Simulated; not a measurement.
Gas-phase electronic energies from the program, PBE0-D4/def2-TZVP geometries. CBS: MP2 limit from def2 TZ/QZ plus the TZ coupled-cluster correction, frozen cores. This one scheme is used for every species. DFT in def2-TZVPP. B3LYP here is the variant with VWN-RPA as its local correlation; programs differ in this. For Br outer-core shells are correlated without core-valence functions, which leaves a few kJ/mol of doubt a bond. Scalar relativity is left out up to krypton. One conformer a species, not always the lowest.

Reaction (ligand exchange at a B–C bond): `FB(Cl)CCl` + HBr → `FB(Cl)Br` + `CCl`

| level | ΔE (kcal/mol) |
| --- | --- |
| PBE-QIDH | -16.6 |
| B3LYP | -16.2 |

(1) What does CCSD(T)/CBS give? (An estimate is asked.)

Largest T1 diagnostic among the species: 0.011.

Results:

(1) Computed: -16.1 kcal/mol. The listed levels differ from it by -0.5, -0.1 kcal/mol.

At CCSD(T), def2-SVP lies +1.5 kcal/mol from the extrapolated value and def2-TZVPP +0.6 kcal/mol. Leaving LDA and LC-ωPBE aside and taking each functional with its dispersion term where it has one, the values, not all of them listed here, spread over 1.5 kcal/mol, from PBE-QIDH to CAM-B3LYP-D4. LDA lies +1.4 kcal/mol from PBE without D4.

CCSD(T)/CBS has its own doubt, a few kJ/mol and more with outer-core shells, so smaller differences from it don't rank the levels.

Wall times of runs on species here (2 to 7 atoms): CCSD(T)/def2-SVP single point (4 runs), 0.45 to 3.9 s each; PBE0-D4/def2-TZVP vibrational analysis (4 runs), 3.5 s to 2.5 min each. They ran on 2 threads of AMD EPYC 7R13 or Arm Neoverse V1 (where recorded). Some hosts were shared, so the times are rough. The program was a development build.
